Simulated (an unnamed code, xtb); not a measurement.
# C4H11FSi2: which of two isomers lies lower

Structure a: `C[Si@H](F)[SiH2]C1CC1`, a singlet. Structure b: `C[Si@@H]1CCC[Si@H]1F`, a singlet. Both are isolated molecules in the gas phase, relaxed with r2SCAN-D4/def2-SVP, each in the lowest conformer that the search found.

Quicker runs give these differences E(b) − E(a): GFN2-xTB −0.572 eV; HF/STO-3G −1.823 eV (at GFN2-xTB geometries); r2SCAN-D4/def2-SVP//GFN2-xTB −1.143 eV.

Task: Estimate E(b) − E(a) at the level CCSD(T)/def2-SVP + ΔMP2/def2-TZVPP.

Result: Calculated at CCSD(T)/def2-SVP + ΔMP2/def2-TZVPP: E(b) − E(a) = −1.125 eV, so structure b lies lower.

Level by level:

```
                             level            geometry  E(b) − E(a) (eV)  departure from the last row (eV)  job, with rough time for the two
                          GFN2-xTB            GFN2-xTB              −0.572                            +0.553                      optimisation
                         HF/STO-3G            GFN2-xTB              −1.823                            −0.698               single point, 0.5 s
      r2SCAN-D4/def2-SVP//GFN2-xTB            GFN2-xTB              −1.143                            −0.018               single point, 5.4 s
                r2SCAN-D4/def2-SVP  r2SCAN-D4/def2-SVP              −1.131                            −0.006                optimisation, 57 s
                       HF/def2-SVP  r2SCAN-D4/def2-SVP              −0.963                            +0.162           part of the CCSD(T) run
                      MP2/def2-SVP  r2SCAN-D4/def2-SVP              −1.069                            +0.056           part of the CCSD(T) run
                  CCSD(T)/def2-SVP  r2SCAN-D4/def2-SVP              −1.062                            +0.063                      single point
CCSD(T)/def2-SVP + ΔMP2/def2-TZVPP  r2SCAN-D4/def2-SVP              −1.125                                               single point, 2.2 min
```

As drawn, b has 1 C–Si, 1 C–H in place of 1 C–C, 1 Si–H. Structure a has a 3-membered ring, b a 5-membered ring.

None of the levels shown reverses the order. The largest departure from CCSD(T)/def2-SVP + ΔMP2/def2-TZVPP is that of HF/STO-3G, 0.698 eV. The last row adds to CCSD(T) the change of the MP2 difference between the two basis sets, here −0.063 eV.

With thermal terms from frequencies at re-optimised GFN2-xTB minima (ideal gas, soft modes damped towards free rotors, one conformer each, 298.15 K, 1 atm): on the last row, ΔE + ΔZPE = −1.002, ΔH = −1.031, ΔG = −0.951 eV.

The correlated steps freeze 15 core orbitals. Run with the unnamed code, xtb 6.7.1; the last row on 4 threads of Arm Neoverse V1 on a shared host.
